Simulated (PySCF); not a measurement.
Parent: `[CH3:1][B:2]([CH3:3])[c:4]1[cH:5][cH:6][cH:7][s:8]1`, C6H9BS.

Computed with PBE0-D3(BJ)/def2-SVP geometry optimisation, gas phase (PySCF 2.14.0). One conformer each, not checked by frequencies here.

| coordinate of the parent | value |
| --- | --- |
| C1–B2 | 1.573 Å |
| B2–C3 | 1.579 Å |
| B2–C4 | 1.548 Å |
| C4–C5 | 1.388 Å |
| C5–C6 | 1.414 Å |
| C6–C7 | 1.378 Å |
| C7–S8 | 1.704 Å |
| C4–S8 | 1.736 Å |
| C1–B2–C3 | 120.0° |
| C1–B2–C4 | 121.4° |
| C3–B2–C4 | 118.6° |
| B2–C4–C5 | 129.4° |
| B2–C4–S8 | 121.6° |
| C5–C4–S8 | 109.1° |
| C4–C5–C6 | 114.2° |
| C5–C6–C7 | 111.9° |
| C6–C7–S8 | 111.7° |
| C4–S8–C7 | 93.1° |

Problem. How does the shared frame change in `[CH:1]#[C:2][c:3]1[cH:4][cH:5][c:6]([B:7]([CH3:8])[CH3:9])[s:10]1`, C8H9BS? Atoms pair as C1 = C8, B2 = B7, C3 = C9, C4 = C6, C5 = C5, C6 = C4, C7 = C3, S8 = S10 (parent first).

Solution. 
```
  parent   relative  value in the relative  change
   C1–B2      C8–B7                1.575 Å  +0.002
   B2–C3      B7–C9                1.575 Å  -0.004
   B2–C4      B7–C6                1.549 Å  +0.001
   C4–C5      C6–C5                1.389 Å  +0.001
   C5–C6      C5–C4                1.407 Å  -0.007
   C6–C7      C4–C3                1.389 Å  +0.011
   C7–S8     C3–S10                1.724 Å  +0.020
   C4–S8     C6–S10                1.731 Å  -0.005
C1–B2–C3   C8–B7–C9                 119.2°    -0.8
C1–B2–C4   C8–B7–C6                 121.0°    -0.4
C3–B2–C4   C9–B7–C6                 119.9°    +1.3
B2–C4–C5   B7–C6–C5                 129.3°    -0.1
B2–C4–S8  B7–C6–S10                 121.2°    -0.4
C5–C4–S8  C5–C6–S10                 109.5°    +0.4
C4–C5–C6   C6–C5–C4                 114.3°    +0.1
C5–C6–C7   C5–C4–C3                 112.3°    +0.4
C6–C7–S8  C4–C3–S10                 110.9°    -0.8
C4–S8–C7  C6–S10–C3                  93.0°    -0.1
```

Of the parent's bonds, C7–S8 changes most (+0.020 Å). Bonds of the relative outside the shared frame: C1≡C2 1.214, C2–C3 1.413 Å.

Problem. How does the shared frame change in `[CH3:1][Se:2][c:3]1[cH:4][cH:5][c:6]([B:7]([CH3:8])[CH3:9])[s:10]1` with C1–Se2–C3–C4 180°, C7H11BSSe? Atoms pair as C1 = C8, B2 = B7, C3 = C9, C4 = C6, C5 = C5, C6 = C4, C7 = C3, S8 = S10 (parent first).

Solution. 
```json
{"parent": "C1–B2", "relative": "C8–B7", "value in the relative": "1.575 Å", "change": "+0.002"}
{"parent": "B2–C3", "relative": "B7–C9", "value in the relative": "1.581 Å", "change": "+0.002"}
{"parent": "B2–C4", "relative": "B7–C6", "value in the relative": "1.541 Å", "change": "-0.007"}
{"parent": "C4–C5", "relative": "C6–C5", "value in the relative": "1.388 Å", "change": "0.000"}
{"parent": "C5–C6", "relative": "C5–C4", "value in the relative": "1.409 Å", "change": "-0.005"}
{"parent": "C6–C7", "relative": "C4–C3", "value in the relative": "1.386 Å", "change": "+0.008"}
{"parent": "C7–S8", "relative": "C3–S10", "value in the relative": "1.716 Å", "change": "+0.012"}
{"parent": "C4–S8", "relative": "C6–S10", "value in the relative": "1.742 Å", "change": "+0.006"}
{"parent": "C1–B2–C3", "relative": "C8–B7–C9", "value in the relative": "119.9°", "change": "-0.1"}
{"parent": "C1–B2–C4", "relative": "C8–B7–C6", "value in the relative": "121.4°", "change": "0.0"}
{"parent": "C3–B2–C4", "relative": "C9–B7–C6", "value in the relative": "118.7°", "change": "+0.1"}
{"parent": "B2–C4–C5", "relative": "B7–C6–C5", "value in the relative": "129.8°", "change": "+0.4"}
{"parent": "B2–C4–S8", "relative": "B7–C6–S10", "value in the relative": "121.4°", "change": "-0.2"}
{"parent": "C5–C4–S8", "relative": "C5–C6–S10", "value in the relative": "108.8°", "change": "-0.3"}
{"parent": "C4–C5–C6", "relative": "C6–C5–C4", "value in the relative": "114.7°", "change": "+0.5"}
{"parent": "C5–C6–C7", "relative": "C5–C4–C3", "value in the relative": "112.2°", "change": "+0.3"}
{"parent": "C6–C7–S8", "relative": "C4–C3–S10", "value in the relative": "111.1°", "change": "-0.6"}
{"parent": "C4–S8–C7", "relative": "C6–S10–C3", "value in the relative": "93.2°", "change": "+0.1"}
```

Of the parent's bonds, C7–S8 changes most (+0.012 Å). Bonds of the relative outside the shared frame: C1–Se2 1.937, Se2–C3 1.882 Å.

Timing: 3 timed runs behind this (PBE0-D3(BJ)/def2-SVP geometry optimisation; inputs of 17 to 21 atoms) needed 64 s to 2.6 min of wall time each, on one thread of AMD EPYC 9R45 or Arm Neoverse V2. The hosts were shared with other jobs, which can slow a run.
